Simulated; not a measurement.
The strontium ion Sr3+, 35 electrons, occupied as [Ar] 3d10 4s1.75 4p5 5p0.25 (fractional occupations, a model configuration).

Calculated with a radial shooting solver on a logarithmic mesh with Libxc functionals: scalar-relativistic Kohn-Sham, BLYP, spin-polarised, spherical densities, finite nucleus; open shells are filled with parallel spins first (spin-orbit coupling, left out, can overturn this in heavy ions); Fermi nuclear charge, rms radius 4.224 fm.

Energy parts (hartree):
| part | energy |
|---|---|
| total | -3177.27904 |
| kinetic | 3258.41236 |
| electron-nucleus | -7610.52395 |
| Hartree | 1279.31340 |
| exchange-correlation | -104.48085 |

Orbitals (lengths in bohr, moments of r in powers of bohr; r(max) is where P^2 peaks):
orbital,occ.,eigenvalue (hartree),<r^2>,r(max)
1s up,1,-587.0325,0.002067,0.02553
1s down,1,-587.0263,0.002067,0.02553
2s up,1,-80.53469,0.03507,0.1451
2s down,1,-80.53088,0.03507,0.1451
2p up,3,-71.70921,0.02765,0.1160
2p down,3,-71.70365,0.02765,0.1160
3s up,1,-13.45829,0.2779,0.4357
3s down,1,-13.45075,0.2778,0.4357
3p up,3,-10.61039,0.2900,0.4305
3p down,3,-10.60205,0.2897,0.4306
3d up,5,-5.90502,0.3018,0.3760
3d down,5,-5.89561,0.3008,0.3760
4s up,1,-2.62277,1.960,1.174
4s down,0.75,-2.57082,1.968,1.172
4p up,3,-1.92225,2.492,1.292
4p down,2,-1.87241,2.524,1.293
4d up,0,-0.96432,4.861,1.691
4d down,0,-0.92955,5.089,1.720
5s up,0,-0.85518,10.78,2.892
5s down,0,-0.84385,10.87,2.918
5p up,0.25,-0.67740,14.32,3.335
4f up,0,-0.39127,19.88,3.622

The highest occupied level is 5p up at -18.433 eV. The configuration is held as typed, so some empty levels lie below it. The spin density at the nucleus is 18.18 e/bohr^3 (1s -0.17, 2s 0.11, 3s 0.09, 4s 18.16). The electron density at the nucleus is 6.199e+04 e/bohr^3 (large components only). Spin moment in Bohr magnetons: 1.5.

Timing: the calculation behind this took 0.22 s on one thread (processor not recorded).
